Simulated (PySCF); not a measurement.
## Magnetic susceptibility: (EtBe-mu-Cl)2

Geometry (Å), atoms numbered from 1 in this order:
```xyz
18

Be   -0.419   -0.353    1.347
C    -0.130   -1.126    2.900
C     1.339   -1.228    3.353
Cl   -2.054   -0.130    0.291
Be   -0.802    0.493   -1.082
C    -1.028    0.827   -2.793
C     0.160    1.455   -3.547
Cl    0.798    0.432    0.036
H    -0.670   -0.654    3.727
H    -0.524   -2.148    2.917
H     1.777   -0.242    3.478
H     1.412   -1.753    4.305
H     1.935   -1.770    2.625
H    -1.895    1.457   -3.011
H    -1.269   -0.097   -3.331
H     1.051    0.842   -3.450
H     0.388    2.442   -3.157
H    -0.067    1.556   -4.608
```

Method: GIAO B3LYP/def2-SVP magnetisability, rotational g tensor and spin-rotation constants, non-relativistic, gas phase (PySCF). Geometry: GFN2-xTB.

(1) How diamagnetic is it, and how anisotropic?

(2) Split it along the inertial axes a, b, c into diamagnetic and paramagnetic parts about the centre of mass, with the quadrupole moment.

(3) And the rotational g tensor?

Results:

(1) Isotropic -1680 × 10⁻³⁰ J/T², or -101.2 × 10⁻⁶ cm³/mol; principal values -1704, -1680, -1655 × 10⁻³⁰ J/T², anisotropy 42 × 10⁻³⁰ J/T² (root of half the summed squared differences of the principal values). The susceptibility is in cgs units.

(2) 
| axis | χ (10⁻⁶ cm³/mol) | diamagnetic (10⁻⁶ cm³/mol) | paramagnetic (10⁻⁶ cm³/mol) | summed x² of all electrons (Å²) | quadrupole Θ (D Å) |
| --- | --- | --- | --- | --- | --- |
| a | -101.0 | -599.5 | 498.5 | 450.6 | -7.68 |
| b | -102.6 | -2000.8 | 1898.2 | 120.3 | +0.46 |
| c | -99.9 | -2422.3 | 2322.3 | 21.0 | +7.22 |

Anisotropies 2χaa − χbb − χcc = +0.5 and 2χbb − χaa − χcc = -4.3 × 10⁻⁶ cm³/mol. Θ is traceless in Buckingham's convention.

(3) 
| axis | rotational constant (GHz) | g | nuclear part | electronic part |
| --- | --- | --- | --- | --- |
| a | 2.3907 | -0.0146 | 0.5453 | -0.5599 |
| b | 0.6803 | -0.0052 | 0.6015 | -0.6066 |
| c | 0.5405 | -0.0058 | 0.5839 | -0.5897 |

Asymmetric top; isotopes 9Be, 12C, 35Cl, 1H; no vibrational averaging.

Time and hardware: the PySCF run behind this (18 atoms in its input) needed 26 s of wall time on one thread of Arm Neoverse V1, with a peak memory of 0.75 GiB. The host was shared, so the time is rough.
